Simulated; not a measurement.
Isolated molecules relaxed with PBE0-D4/def2-TZVP; ΔE leaves out vibrations. CCSD(T)/CBS adds triple-zeta CCSD(T) − MP2 to the extrapolated MP2 energy (def2 sets, frozen cores). DFT in def2-TZVPP. B3LYP here is the variant with VWN-RPA as its local correlation; programs differ in this. For Ge outer-core shells are correlated without core-valence functions, which leaves a few kJ/mol of doubt a bond. Scalar relativity is left out up to krypton.

Consider the isomerisation: `[CH3][GeH2][C]#CF` → `F[CH]1C=[CH][GeH2]1`.

CCSD(T)/CBS gives -59.2 kJ/mol.

Q: Another level gave -59.0 kJ/mol. Which?
A. MP2/def2-TZVPP
B. ωB97M-V/def2-TZVPP
C. r2SCAN0/def2-TZVPP
D. B3LYP-D4/def2-TZVPP

A: B. ωB97M-V -59.0, MP2/def2-TZVPP -44.5, r2SCAN0 -63.2, B3LYP-D4 -53.6 kJ/mol.

Q: What do rigid-rotor, harmonic-oscillator terms from PBE0-D4/def2-TZVP frequencies (298.15 K, 1 bar) make of the CCSD(T)/CBS value? (Best estimate.)

A: The calculation gave: ΔZPE = +6.1 kJ/mol, ΔH = -57.3 kJ/mol, ΔS = -35 J/(mol·K), ΔG = -46.8 kJ/mol.

Largest T1 diagnostic among the species: 0.012.

From BLYP to BHLYP (50 % exact exchange), in def2-TZVPP and without D4, ΔE moves by −8.9 kJ/mol. At CCSD(T), def2-SVP lies +11.1 kJ/mol from the extrapolated value and def2-TZVPP +8.1 kJ/mol.

CCSD(T)/CBS has its own doubt, a few kJ/mol and more with outer-core shells, so smaller differences from it don't rank the levels.

Wall times of runs on species here (10 atoms): PBE0-D4/def2-TZVPP single point (2 runs), 1.6 to 2.7 s each; wB97M-V/def2-TZVPP single point (2 runs), 4.9 to 10 s each; PBE0-D4/def2-TZVP relaxation (2 runs), 13 to 23 s each; PBE0-D4/def2-TZVP vibrational analysis (2 runs), 80 s to 3.3 min each. They ran on 4 threads of Arm Neoverse V2 or Intel Xeon 6975P-C (where recorded). Some hosts were shared with other jobs. The program was a development build.
